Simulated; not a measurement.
Total energies of trans-Ni(CN)2(CNMe)2 (C6H6N4Ni) from the program at PBE-D4/def2-TZVP, gas phase (1 Eh = 27.2114 eV = 2625.5 kJ/mol). The reference geometry is relaxed at PBE-D4/def2-SVP.

```tsv
state	geometry	energy (Eh)
charge 0 singlet	reference	-1958.99089
charge 1 doublet	reference	-1958.66566
charge 1 doublet	relaxed at PBE-D4/def2-SVP	-1958.66829
charge 0 triplet	relaxed at PBE-D4/def2-SVP	-1958.93300
free Ni atom (triplet)	–	-1508.03861
free C atom (triplet)	–	-37.79597
free N atom (quartet)	–	-54.53214
free H atom (doublet)	–	-0.49962
```

(1) Work out the vertical ionisation energy to the doublet.

(2) How much does the charge 1 doublet relax, and what is the adiabatic ionisation energy?

(3) Which of the charge 0 states is lowest, and how far above it are the others?

(4) What is the binding energy per atom against free atoms?

(1) E(charge 1 doublet) − E(charge 0 singlet) = -1958.66566 − (-1958.99089) = 0.32523 Eh = 8.85 eV. For comparison, −ε of the highest occupied level is 6.05 eV at this level, 2.80 eV less.

(2) Relaxation: -1958.66566 − (-1958.66829) = 0.00263 Eh = 0.07 eV. Adiabatic ionisation energy: 0.32260 Eh = 8.78 eV, without zero-point energy. 

(3) The singlet. triplet: -1958.93300 − (-1958.99089) = 0.05789 Eh = 152.0 kJ/mol.

(4) Atoms: 1 × (-1508.03861) + 6 × (-37.79597) + 4 × (-54.53214) + 6 × (-0.49962) = -1955.94071 Eh. Binding: -1955.94071 − (-1958.99089) = 3.05018 Eh = 83.00 eV, or 4.88 eV for each of 17 atoms (no zero-point energy, no counterpoise term).

The restricted singlet is unstable towards broken spin symmetry in Hartree–Fock (as tested in another run); at PBE-D4/def2-TZVP this wasn't settled.

Timing: 4 timed runs behind this (PBE-D4/def2-TZVP single point; inputs of 17 atoms) took 3.3 to 16 s of wall time each, on one NVIDIA H100 GPU, with 2 threads of AMD EPYC 7R13. Launch command: `dft run in.yaml --threads 2 --pin off --events-out ev --progress --plain --max-ram 22528MiB --backend cuda --devices 0, --max-vram 18GiB`. The hosts and some GPUs were shared, and the program was a development build.
